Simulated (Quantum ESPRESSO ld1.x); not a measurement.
Bk III, 95 electrons, occupied as [Rn] 5f7 6f2 (not the ground configuration). All-electron calculation, Dirac Kohn-Sham, exchange-only LDA, spin-unpolarised, spherical densities, point nucleus; open shells fill j = l - 1/2 first. Program: ld1.x of Quantum ESPRESSO 7.5.

X-ray form factor f0, the Fourier transform of the density (f0(0) = 95):

| sin(theta)/lambda (1/angstrom) | f0 (electrons) |
|---|---|
| 0.05 | 93.327 |
| 0.1 | 89.925 |
| 0.15 | 86.135 |
| 0.2 | 81.930 |
| 0.25 | 77.454 |
| 0.3 | 73.017 |
| 0.4 | 65.016 |
| 0.5 | 58.431 |
| 0.6 | 52.996 |
| 0.8 | 44.408 |
| 1 | 37.892 |
| 1.25 | 31.623 |
| 1.5 | 26.617 |
| 2 | 19.338 |

Timing: the run behind this took 1.3 s on one thread (processor not recorded).
